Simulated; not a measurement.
Results of a calculation; reference values are marked as such.
The nobelium ion No2+ inside a hard spherical wall (all orbitals vanish at R), configuration held at [Rn] 5f14 and not refilled when levels cross. Level of theory: scalar-relativistic Kohn-Sham, PBE, spin-unpolarised, spherical densities, point nucleus (a radial shooting solver on a logarithmic mesh with Libxc functionals). Eigenvalues in eV, with the zero of energy where the potential of the charges vanishes at infinity; a dash marks a level that is unbound or too diffuse for the functional's potential to be trusted. A positive occupied level is held by the wall or, in an anion where self-interaction has pushed it up, behind a barrier. The pressure on the wall is -dE/dV.

\begin{tabular}{lrrrrrrrrr}
R (bohr) & E (hartree) & kinetic (hartree) & e(5d) & e(6s) & e(6p) & e(5f) & e(7s, empty) & e(6d, empty) & pressure (GPa) \\ \hline
free & -36591.7646 & 45545.780 & -161.63 & -79.257 & -40.755 & -20.928 & -16.158 & -12.900 & 0 \\
12 & -36591.7646 & 45545.780 & -161.63 & -79.257 & -40.755 & -20.928 & -16.158 & -12.899 & < 0.0001 \\
7 & -36591.7646 & 45545.780 & -161.63 & -79.254 & -40.752 & -20.925 & -16.079 & -12.847 & 0.00412 \\
6 & -36591.7643 & 45545.784 & -161.61 & -79.237 & -40.738 & -20.906 & -15.799 & -12.690 & 0.0560 \\
3.5 & -36591.6001 & 45547.070 & -158.87 & -77.014 & -38.562 & -18.374 & -3.248 & -6.538 & 80.5 \\
3 & -36591.1610 & 45549.947 & -154.70 & -73.698 & -34.868 & -14.496 & 11.592 & 0.668 & 413 \\
2.5 & -36589.4464 & 45559.616 & -144.36 & -65.303 & -24.451 & -4.751 & 47.320 & 18.175 & 2390 \\
2 & -36582.0852 & 45595.053 & -118.65 & -41.051 & 8.015 & 20.730 & 142.67 & 66.695 & 16900 \\
1.5 & -36543.7418 & 45754.475 & -49.060 & 52.582 & 133.32 & 97.477 & 442.48 & 231.53 & 174000 \\
\end{tabular}

Time and hardware: 9 timed runs behind this took 0.17 to 0.2 s of wall time each (median 0.19 s), on one thread (processor not recorded).
